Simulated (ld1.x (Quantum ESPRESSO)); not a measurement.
## krypton: variants of one PAW potential

Base potential:

```
Element                 : krypton (Kr)
Generator               : ld1.x (Quantum ESPRESSO) 7.5
Type                    : PAW
Functional              : PBE
Relativity              : scalar-relativistic
Frozen core             : [Ne]
Valence charge          : 26
Reference configuration : 3s2 3p6 3d10 4s2 4p6
Partial waves           : 3s (bound): rcut 0.85, rcutus 1.10 bohr; 4s (bound): rcut 0.85, rcutus 1.10 bohr; 3p (bound): rcut 0.80, rcutus 1.05 bohr; 4p (bound): rcut 0.80, rcutus 1.05 bohr; 3d (bound): rcut 0.95, rcutus 1.25 bohr; 3d channel at -1.2 Ry: rcut 0.95, rcutus 1.25 bohr
Local potential         : all-electron potential smoothed inside 1.20 bohr (lloc = -1)
Core correction         : Bessel-smoothed model core, default radius (core density twice the valence density)
Augmentation charge     : PSQ, inside the norm-conserving radii
```

All-electron outer shells of the reference configuration (PBE, scalar-relativistic, ld1.x):

```json
{"shell": "2s", "level (eV)": "-1864.47", "outermost node (bohr)": "0.06", "outermost maximum (bohr)": "0.15"}
{"shell": "2p", "level (eV)": "-1648.47", "outermost node (bohr)": "–", "outermost maximum (bohr)": "0.12"}
{"shell": "3s", "level (eV)": "-263.97", "outermost node (bohr)": "0.22", "outermost maximum (bohr)": "0.47"}
{"shell": "3p", "level (eV)": "-195.19", "outermost node (bohr)": "0.20", "outermost maximum (bohr)": "0.46"}
{"shell": "3d", "level (eV)": "-81.40", "outermost node (bohr)": "–", "outermost maximum (bohr)": "0.41"}
{"shell": "4s", "level (eV)": "-23.05", "outermost node (bohr)": "0.64", "outermost maximum (bohr)": "1.34"}
{"shell": "4p", "level (eV)": "-9.25", "outermost node (bohr)": "0.67", "outermost maximum (bohr)": "1.55"}
```

Cutoffs, loose and tight: the cutoffs (Ry, on a coarse ladder) from which the occupation-weighted sum of valence levels, in a spherical-Bessel basis at the reference potential, stays within 10 and 1 mRy of its value at 400 Ry. They do not see the model core or the augmentation charge, which bear on the density cutoff. Test errors are all-electron minus pseudo excitation energies from the reference, over the configurations 3s2 3p6 3d10 4s2 4p5; 3s2 3p6 3d10 4s2 4p4; 3s2 3p6 3d10 4s2 4p3; 3s2 3p6 3d10 4s2 4p2; 3s1 3p6 3d10 4s2 4p6; 3s2 3p6 3d10 4s1 4p6; 3s2 3p6 3d10 4s2 4p5.5. A dash means not determined; rows that change the core or the reference have their own tests. The largest error is taken over the tests solved by every variant that gives reliable tests at all: 3s2 3p6 3d10 4s2 4p2; 3s2 3p6 3d10 4s2 4p3; 3s2 3p6 3d10 4s2 4p4; 3s2 3p6 3d10 4s2 4p5.

```csv
change,outcome,"cutoff, loose","cutoff, tight",bound ghosts,largest test error (meV)
base,generated,120 Ry,230 Ry,none,-11
"wave 3d channel at -1.2 Ry: rcut 0.95, rcutus 1.25 bohr becomes 3d channel at -5.87 Ry: rcut 0.95, rcutus 1.25 bohr",failed: compute_chi: chi too large beyond r_c,–,–,–,–
"wave 3d channel at -1.2 Ry: rcut 0.95, rcutus 1.25 bohr becomes 3d channel at -5.77 Ry: rcut 0.95, rcutus 1.25 bohr",failed: compute_chi: chi too large beyond r_c,–,–,–,–
"wave 3d channel at -1.2 Ry: rcut 0.95, rcutus 1.25 bohr becomes 3d channel at -5.65 Ry: rcut 0.95, rcutus 1.25 bohr",failed: compute_chi: chi too large beyond r_c,–,–,–,–
"wave 3d channel at -1.2 Ry: rcut 0.95, rcutus 1.25 bohr becomes 3d channel at -5.56 Ry: rcut 0.95, rcutus 1.25 bohr",failed: compute_chi: chi too large beyond r_c,–,–,–,–
"wave 3d channel at -1.2 Ry: rcut 0.95, rcutus 1.25 bohr becomes 3d channel at -5.25 Ry: rcut 0.95, rcutus 1.25 bohr",failed: compute_chi: chi too large beyond r_c,–,–,–,–
"wave 3d channel at -1.2 Ry: rcut 0.95, rcutus 1.25 bohr becomes 3d channel at -4.78 Ry: rcut 0.95, rcutus 1.25 bohr",failed: compute_chi: chi too large beyond r_c,–,–,–,–
"wave 3d channel at -1.2 Ry: rcut 0.95, rcutus 1.25 bohr becomes 3d channel at -4.09 Ry: rcut 0.95, rcutus 1.25 bohr",generated,120 Ry,200 Ry,none,7 of 7 tests not solved or not reliable
"wave 3d channel at -1.2 Ry: rcut 0.95, rcutus 1.25 bohr becomes 3d channel at -3.6 Ry: rcut 0.95, rcutus 1.25 bohr",generated,120 Ry,200 Ry,none,7 of 7 tests not solved or not reliable
"wave 3d channel at -1.2 Ry: rcut 0.95, rcutus 1.25 bohr becomes 3d channel at -2.23 Ry: rcut 0.95, rcutus 1.25 bohr",generated,120 Ry,200 Ry,none,7 of 7 tests not solved or not reliable
"wave 3d channel at -1.2 Ry: rcut 0.95, rcutus 1.25 bohr becomes 3d channel at 0.12 Ry: rcut 0.95, rcutus 1.25 bohr",generated,120 Ry,230 Ry,none,-11
```

Time and hardware: 11 timed runs behind this (6 unconverged or failed) lasted 0.66 to 7.3 s of wall time each (median 0.75 s), on one thread (processor not recorded).
